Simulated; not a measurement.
The numbers below are computed, except where a source is named.
Sg4+, configuration [Hg] 5f14 6p5.5 6d2 7p0.5 (fractional occupations, a model configuration).

Code: a radial shooting solver on a logarithmic mesh with Libxc functionals. Model: scalar-relativistic Kohn-Sham, Wu-Cohen GGA, spin-unpolarised, spherical densities, point nucleus.

Energy parts (hartree):
part                        energy
total                  -40527.6767
kinetic                 51897.0100
electron-nucleus      -106323.0924
Hartree                 14509.8042
exchange-correlation     -611.3985

Orbitals (lengths in bohr, moments of r in powers of bohr; <r^-3> diverges for s and p1/2):
1s: occ. 2; eigenvalue (hartree) -6121.224; <r^4> 8.660e-08
2s: occ. 2; eigenvalue (hartree) -1214.695; <r^4> 0.00001096
2p: occ. 6; eigenvalue (hartree) -942.3969; <r^-3> 89430; <r^4> 0.00001217
3s: occ. 2; eigenvalue (hartree) -321.2902; <r^4> 0.0003882
3p: occ. 6; eigenvalue (hartree) -248.1152; <r^-3> 22990; <r^4> 0.0005381
3d: occ. 10; eigenvalue (hartree) -199.3148; <r^-3> 2178; <r^4> 0.0004272
4s: occ. 2; eigenvalue (hartree) -89.82293; <r^4> 0.007366
4p: occ. 6; eigenvalue (hartree) -66.13640; <r^-3> 6500; <r^4> 0.01139
4d: occ. 10; eigenvalue (hartree) -47.54175; <r^-3> 576.0; <r^4> 0.01388
4f: occ. 14; eigenvalue (hartree) -29.48524; <r^-3> 134.5; <r^4> 0.01323
5s: occ. 2; eigenvalue (hartree) -23.03599; <r^4> 0.1126
5p: occ. 6; eigenvalue (hartree) -15.30725; <r^-3> 1769; <r^4> 0.2006
5d: occ. 10; eigenvalue (hartree) -8.73775; <r^-3> 134.7; <r^4> 0.3652
5f: occ. 14; eigenvalue (hartree) -2.72111; <r^-3> 19.96; <r^4> 1.330
6s: occ. 2; eigenvalue (hartree) -4.97866; <r^4> 2.307
6p: occ. 5.5; eigenvalue (hartree) -3.06584; <r^-3> 310.1; <r^4> 5.754
6d: occ. 2; eigenvalue (hartree) -1.55863; <r^-3> 14.58; <r^4> 22.44
7p: occ. 0.5; eigenvalue (hartree) -1.07175; <r^-3> 59.82; <r^4> 143.0

The highest occupied level is 7p at -29.164 eV. Summed over all electrons, <r^2> = 49.31 bohr^2, which gives a Langevin (diamagnetic) susceptibility term of -39.1 x 10^-6 cm^3/mol.

Time and hardware: the calculation behind this took 0.18 s (wall time) on one thread (processor not recorded).
